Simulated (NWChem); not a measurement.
```csv
,SMILES,formula,geometry optimised at
A,[SiH3][C@H](F)C#N,C2H4FNSi,PBE0/def2-SVP
B,CN(C)[Si](C)(C)C,C5H15NSi,PBE0/def2-SVP
C,FC[SiH2]Cl,CH4ClFSi,PBE0/def2-SVP
D,[Si@@H](C#C)(F)N,C2H4FNSi,PBE0/def2-SVP
```

Question: Rank by dipole moment, lowest first, as NWChem gives it at M06-2X/def2-SVP. Flexible species stand in one conformer each, which need not be the lowest.

Answer: B (0.16 D), D (2.08 D), C (2.40 D), A (3.42 D)
